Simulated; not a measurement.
## Swapping CH3 for F on Sn: the atomisation energy

On one Sn centre that keeps Cl, n of the CH3 ligands are replaced by F. The atomisation energy (no zero-point term) y in kJ/mol at CCSD(T)/def2-TZVPP. Shapes: PBE0-D4/def2-TZVP. Programs: an electronic-structure code.

```
   molecule  n  y (kJ/mol)
 Sn(CH3)3Cl  0        4859
Sn(CH3)2ClF  1           ?
Sn(CH3)ClF2  2        2694
     SnClF3  3        1566
```

Question: Fit y = c + s·n to the known rows and predict Sn(CH3)2ClF.

Answer: 
1. Means of the 3 rows: n = 1.66667, y = 3039.7.
2. Σ(Δn)² = 4.6667, Σ(Δn·Δy) = -5112.3, so the slope is -5112.3/4.6667 = -1095.5.
3. Intercept: 3039.7 − (-1095.5) × 1.66667 = 4865.5. The largest residual of the fit is 20.
4. Sn(CH3)2ClF: 4865.5 + (-1095.5) × 1 = 3770 kJ/mol.

The run gave 3787 kJ/mol, so the prediction is off by -17 kJ/mol, within the largest residual. The steps per swap are -1072, -1093, -1128 kJ/mol. The slope is the difference between a Sn–F and a Sn–CH3 bond with the ligands’ own bonds. Other levels give for Sn(CH3)2ClF: r2SCAN-D4/def2-TZVPP 3877; B3LYP-D4/def2-TZVPP 3848; wB97M-V/def2-TZVPP 3871 kJ/mol. Coupled cluster in double- or triple-zeta sets underbinds by a few per cent against its basis-set limit. For atoms past krypton def2 sets carry core potentials with scalar relativity. Outer-core shells of Sn are correlated, in sets that cover them unevenly.

Run times: 16 timed runs behind this (inputs of 5 to 14 atoms) needed 2.4 to 72 s of wall time each (median 8 s), on 2 to 4 threads of AMD EPYC 7R13 or Arm Neoverse V2, plus one NVIDIA H100 GPU for 6 of the runs. The hosts and some GPUs were shared, and the program was a development build.
